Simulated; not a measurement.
Reactions of `NCO[SiH2]F`.

Isolated molecules relaxed with PBE0-D4/def2-TZVP; ΔE leaves out vibrations. CCSD(T)/CBS is the MP2 limit (def2-TZVPP, def2-QZVPP) plus CCSD(T) − MP2 in def2-TZVPP, frozen cores. This one scheme is used for every species, atoms too. For atomizations the MP2-based limit and the directly extrapolated one differ by several kJ/mol either way, and by 10 to 25 for some Ge, Se and Sn compounds, so smaller differences from it don't rank the levels. Functionals use def2-TZVPP. No spin–orbit coupling; open shells (•) take unrestricted orbitals. Spin–orbit coupling would lower the free atoms: a little for C, F, O, Si. Each species was taken in one conformer, which may not be the lowest.

```csv
reaction,r2SCAN-D4 (kJ/mol),B2PLYP (kJ/mol),CCSD(T)/CBS(def2) (kJ/mol)
`NCO[SiH2]F` + `C=CC` → `C=C(C)CN` + `O[SiH2]F`,-26,-26,-34
`NCO[SiH2]F` → `NC(O)[SiH2]F`,140,145,140
`NCO[SiH2]F` + `N=C[SiH3]` → `NC/N=C/[SiH3]` + `O[SiH2]F`,-12,-13,-17
`NCO[SiH2]F` → C• + F• + 6 H• + N• + O• + Si•,4097,4067,4118
`NCO[SiH2]F` + H₂ → `NCO[SiH3]` + H–F,144,139,137
`NCO[SiH2]F` + `[AlH3]` → `NCO[SiH2][AlH2]` + H–F,164,174,163
`NCO[SiH2]F` + HCl → `NCO[SiH2]Cl` + H–F,45,50,43
`NCO[SiH2]F` + `BN(B)CC` → `BN(B)[SiH2]F` + `CCOCN`,75,74,74
`NCO[SiH2]F` + H₂O → `OCO[SiH2]F` + NH₃,9,9,13
`NCO[SiH2]F` → `NC(F)[SiH2]O`,162,170,170
```

Largest T1 diagnostic: 0.012, for `N=C[SiH3]`.

Wall-clock times of runs on species here (2 to 14 atoms): CCSD(T)/def2-QZVPP single point (6 runs), 0.15 to 10 s each on 2 threads; CCSD(T)/def2-TZVPP single point (21 runs), 0.1 s to 7.1 min each on 2 to 4 threads. They ran on various AMD EPYC, Arm Neoverse and Intel Xeon processors (where recorded). Some hosts were shared, so the times are rough. The program was a development build.
